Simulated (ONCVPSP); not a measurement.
# tellurium: ONCV pseudisation with PBE, scalar-relativistic reference atom.

- Element: tellurium (Te)
- Generator: ONCVPSP 4.0.1
- Type: optimised norm-conserving Vanderbilt (ONCV)
- Functional: PBE
- Relativity: scalar-relativistic
- Frozen core: [Ar] 3d10
- Valence charge: 24
- Reference configuration: 4s2 4p6 4d10 5s1.75 5p4.25
- Partial waves: 4s+5s: rc 1.15 bohr, ncon 4, nbas 8, qcut 9.2 1/bohr, 2 projectors; 4p+5p: rc 1.30 bohr, ncon 4, nbas 7, qcut 11.4 1/bohr, 2 projectors; 4d: rc 1.45 bohr, ncon 5, nbas 8, qcut 9 1/bohr, 2 projectors, debl 4 Ha
- Local potential: polynomial inside 1.05 bohr (lpopt 5, dvloc0 4 Ha)
- Core correction: none

All-electron outer shells of the reference configuration (PBE, scalar-relativistic, ld1.x):

```csv
shell,level (eV),outermost node (bohr),outermost maximum (bohr)
3p,-804.27,0.13,0.29
3d,-560.42,–,0.24
4s,-164.75,0.38,0.70
4p,-114.77,0.38,0.74
4d,-42.00,0.36,0.81
5s,-15.30,0.91,1.80
5p,-6.09,1.00,2.17
```

Question: Estimate the cutoffs (Ha) at which the residual kinetic energy of the hardest occupied pseudo-wave falls to 1 and 0.1 mHa per electron.

Answer: 40 Ha and 93 Ha.

Question: What does a ghost test show?

Answer: No bound ghost flagged; no localised positive-energy state flagged.

Question: Tests: 4s2 4p6 4d10 5s2 5p4; 4s2 4p6 4d10 5s2 5p3; 4s2 4p6 4d10 5s2 5p2; 4s2 4p6 4d10 5s2 5p0. Which has the largest error in its energy relative to the reference configuration, and how large is it?

Answer: 4s2 4p6 4d10 5s2 5p0, with -23 meV (all-electron minus pseudo) on +88.74 eV.

Run time: the ONCVPSP run behind this needed 4.8 s on one thread (processor not recorded).
